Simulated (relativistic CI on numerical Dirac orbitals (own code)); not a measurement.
Level scheme of Bk XXXII

Computed by Dirac-Coulomb-Breit CI, separate exchange-only KLI orbitals for each configuration, QED by a radiative potential, unscaled Slater integrals (own radial code, finite nucleus).

CI space (outside the closed core [Kr] 4d10): 4f¹⁴5s²5p⁴, 4f¹⁴5s5p⁵, 4f¹⁴5s²5p³5d, 4f¹⁴5p⁶, 4f¹⁴5s5p⁴5d, 4f¹⁴5s²5p³5f, 4f¹⁴5s²5p³5g, 4f¹⁴5s5p⁴5f, 4f¹³5s²5p⁵, 4f¹⁴5p⁵5d, 4f¹⁴5s5p³5d². Double excitations out of closed p, d and f shells are left out; levels of such configurations are missing from the list, as are those of other unlisted configurations, and high levels can miss mixing partners.

The lowest level is 4f¹⁴5s²5p⁴ ³P2, with 69 % of that term; Hund's rules for 4f¹⁴5s²5p⁴ give ³P with J = 2, in agreement.

```tsv
No.	Configuration	Term	J	E (eV)	%	Next component (%)	Lifetime (s)
1	4f¹⁴5s²5p⁴	³P	2	0.000	69	31 ¹D	
2	4f¹⁴5s²5p⁴	¹S	0	6.998	64	36 ³P	1.09e-01
3	4f¹⁴5s²5p⁴	³P	1	96.010	99		1.03e-07
4	4f¹⁴5s²5p⁴	¹D	2	99.110	68	31 ³P	1.73e-07
5	5p³(2P°)5d	³D°	2	117.472	32	31 ³F°	6.57e-11
6	5p³(2P°)5d	³P°	0	119.395	61	27 ⁵D°	5.83e-07
7	5p³(2P°)5d	³D°	1	119.943	31	28 ³P°	2.45e-11
8	5p³(2P°)5d	³F°	3	120.177	28	20 ³G°	1.44e-09
9	5p³(2P°)5d	³F°	4	135.702	50	26 ⁵D°	3.58e-05
10	5p³(2D°)5d	³D°	2	138.154	33	29 ³P°	5.68e-12
11	5p³(2P°)5d	³D°	3	146.592	40	20 ¹F°	1.47e-12
12	5p³(4S°)5d	³D°	1	149.115	36	30 ³P°	2.34e-12
13	4f¹⁴5s5p⁵	³P°	2	175.023	90	4 4f¹⁴5s²5p³5d ³D°	1.94e-12
14	4f¹⁴5s5p⁵	¹P°	1	183.804	51	36 ³P°	1.14e-12
15	4f¹⁴5s²5p⁴	³P	0	197.900	63	36 ¹S	2.65e-08
16	5p³(2D°)5d	³D°	1	210.169	46	41 ⁵D°	1.06e-11
17	5p³(2D°)5d	³F°	2	210.220	44	29 ⁵D°	8.56e-11
18	5p³(4S°)5d	⁵D°	0	210.587	52	28 ¹S°	3.44e-11
19	5p³(2D°)5d	³F°	3	212.882	32	31 ³G°	3.37e-11
20	5p³(2D°)5d	³G°	4	215.882	51	35 ¹G°	4.03e-07
21	5p³(2P°)5d	³F°	2	220.135	64	24 ¹D°	6.31e-12
22	5p³(2D°)5d	³D°	3	225.437	51	21 ⁵D°	5.00e-13
23	5p³(2D°)5d	³P°	2	226.262	38	25 ³D°	3.93e-13
24	5p³(2D°)5d	³S°	1	226.983	33	27 ³P°	3.58e-13
25	5p³(4S°)5d	⁵D°	4	227.580	53	21 ³G°	1.36e-07
26	5p³(4S°)5d	³D°	3	227.767	49	30 ³F°	2.30e-12
27	5p³(2D°)5d	³F°	4	231.675	70	28 ¹G°	3.99e-07
28	5p³(2P°)5d	³D°	1	232.349	40	29 ³P°	7.69e-13
29	5p³(2D°)5d	³G°	5	232.769	99		4.15e-07
30	5p³(2D°)5d	¹S°	0	233.202	48	46 ³P°	9.50e-12
```

Energies count from the lowest computed level; ° marks odd parity; lifetimes are radiative, by E1, M1, E2, M2, E3 decay to levels of this space only. Percentages are summed over parent terms; the parents shown are those of the largest component, closed shells are left out there.

The mean weight of the leading LS term, summed over parents, in these 30 levels is 53 %, and that of the leading jj configuration (from the same eigenvectors) 94 %, so jj coupling describes them better and the LS labels are nominal.

At this charge energies of transitions that change n are usually good to better than 1 %, and those within a shell (Δn = 0) to a few per cent.

LS names give the leading component of a level, which can be under half, so a name can repeat, a term be missing and a line seem to break the LS rules.

Timing: the run behind this took 1.1 s of wall time on one thread of Arm Neoverse V1. The host was shared with other jobs, which can slow a run.
